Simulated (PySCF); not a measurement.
These 8 structures share the formula C9H10O. Method used: PBE0-D3(BJ)/def2-SVP geometry optimisation, gas phase in PySCF. Energies are electronic, without zero-point or thermal terms, for one conformer each. No frequencies were run at this level. Point groups hold within 0.08 Å.

Question: Order them by energy at this level, lowest first, and give relative energies in kcal/mol.
A. `[CH3:1][O:2][c:3]1[cH:4][cH:5][cH:6][c:7]2[c:8]1[CH2:9][CH2:10]2` with C1–O2–C3–C4 0°
B. `[CH2:1]=[CH:2][c:3]1[cH:4][cH:5][cH:6][cH:7][c:8]1[O:9][CH3:10]` with C1–C2–C3–C4 16°, C7–C8–O9–C10 2° (2-vinylanisole)
C. `[CH3:1][O:2][C:3]1=[CH:4][C@H:5]2[CH:6]=[CH:7][C@@H:8]1[CH:9]=[CH:10]2` with C1–O2–C3–C4 0°
D. `[CH3:1][C:2]#[C:3][C:4]1=[CH:5][C:6]([O:7][CH3:8])=[CH:9][CH2:10]1` with C5–C6–O7–C8 180°
E. `[CH2:1]=[CH:2][c:3]1[cH:4][cH:5][c:6]([CH2:7][OH:8])[cH:9][cH:10]1` with C1–C2–C3–C4 178°, C5–C6–C7–O8 -26°, C6–C7–O8–H -59°
F. `[CH3:1][CH2:2][c:3]1[cH:4][cH:5][c:6]([CH:7]=[O:8])[cH:9][cH:10]1` with C1–C2–C3–C4 -84°, C5–C6–C7–O8 1°
G. `[CH2:1]=[CH:2][c:3]1[cH:4][cH:5][c:6]([O:7][CH3:8])[cH:9][cH:10]1` with C1–C2–C3–C4 180°, C5–C6–O7–C8 180°
H. `[CH2:1]=[CH:2][CH2:3][O:4][c:5]1[cH:6][cH:7][cH:8][cH:9][cH:10]1` with C1–C2–C3–O4 128°, C2–C3–O4–C5 79°, C3–O4–C5–C6 2°

Answer: F (0.0), E (18.3), G (22.1), B (22.3), H (27.4), A (28.5), C (58.8), D (66.2).

As drawn, the lowest has an aromatic ring and a C=O bond, which the highest lacks; the highest has a C≡C bond and a C=C bond outside aromatic rings, which the lowest lacks. Neighbours under 2.5 kcal/mol apart (C=Cc1ccc(OC)cc1 and C=Cc1ccccc1OC; C=CCOc1ccccc1 and COc1cccc2c1CC2) can change places with a better method, another conformer or zero-point energy.

| SMILES | E (Eh) | E rel (kcal/mol) | dipole (D) | point group | A, B, C (MHz) |
| --- | --- | --- | --- | --- | --- |
| CCc1ccc(C=O)cc1 | -423.41938 | 0.0 | 3.73 | C1 | 3965, 689.6, 622.2 |
| C=Cc1ccc(CO)cc1 | -423.39018 | 18.3 | 1.25 | C1 | 4466, 674.9, 593.9 |
| C=Cc1ccc(OC)cc1 | -423.38410 | 22.1 | 1.62 | Cs | 4156, 716.7, 613.7 |
| C=Cc1ccccc1OC | -423.38384 | 22.3 | 1.71 | C1 | 1632, 1376, 752.1 |
| C=CCOc1ccccc1 | -423.37576 | 27.4 | 1.31 | C1 | 3534, 725.0, 650.4 |
| COc1cccc2c1CC2 | -423.37398 | 28.5 | 1.01 | Cs | 2287, 1182, 791.1 |
| COC1=C[C@H]2C=C[C@@H]1C=C2 | -423.32569 | 58.8 | 1.01 | Cs | 2662, 1131, 1103 |
| CC#CC1=CC(OC)=CC1 | -423.31387 | 66.2 | 0.98 | – | 5480, 527.4, 485.5 |

Run times: 8 timed runs behind this (PBE0-D3(BJ)/def2-SVP geometry optimisation; inputs of 20 atoms) took 81 s to 18 min of wall time each (median 2.3 min), on one thread of Arm Neoverse V2 or Intel Xeon Platinum 8559C (where recorded). Some hosts were shared with other jobs.
